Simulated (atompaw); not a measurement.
radium: PAW (atompaw) pseudisation with PBE, scalar-relativistic reference atom.

radium (Ra), PAW, made with atompaw 4.2.0.5 (PBE, scalar-relativistic). Core [Xe] 4f14 5d10, reference 6s2 6p6 6d0 7s1.5 7p0 (charge +0.5). Waves: 6s (bound): rc 2.30 bohr; 7s (bound): rc 3.00 bohr; 6p (bound): rc 2.60 bohr; 7p (bound, empty): rc 3.00 bohr; 6d (bound, empty): rc 3.00 bohr; 6d channel at 0.05 Ry: rc 3.00 bohr. Local part: bessel scheme, radius 2.75 bohr. Core correction: smooth core density matched at 2.15 bohr. Augmentation charge: gaussian compensation charge, radius 3.00 bohr; PAW radius 3.00 bohr; waves and projectors: custom rrkj gramschmidtortho.

All-electron outer shells of the reference configuration (PBE, scalar-relativistic, ld1.x):

```tsv
shell	level (eV)	outermost node (bohr)	outermost maximum (bohr)
5d	-71.93	0.46	0.88
6s	-37.68	0.86	1.53
6p	-19.26	0.98	1.84
7s	-5.42	1.99	3.95
6d	-3.61	1.22	2.92
7p	-2.75	2.54	5.33
```

Calculated quality:

```json
{"Cutoffs needed": "12 Ry and 18 Ry (the cutoffs (Ry, on a coarse ladder) from which the occupation-weighted sum of valence levels, in a spherical-Bessel basis at the reference potential, stays within 10 and 1 mRy of its value at 400 Ry)", "Ghost test": "no extra level below or beside the all-electron valence levels (s, p, d, f tested) (spherical-Bessel basis up to 400 Ry, 20 bohr box)", "Lowest eigenvalue of the overlap operator": "0.08 (s channel)", "Overlap eigenvalues printed by atompaw (projector basis)": "0.0611, 0.263, 0.35, 8.77, 20.5, 31.4", "Share of each valence orbital outside the PAW sphere": "6s 2 %, 7s 87 %, 6p 10 %, 7p 96 %, 6d 65 %"}
```

Generation and tests took about 44 s on one core of a shared server CPU.
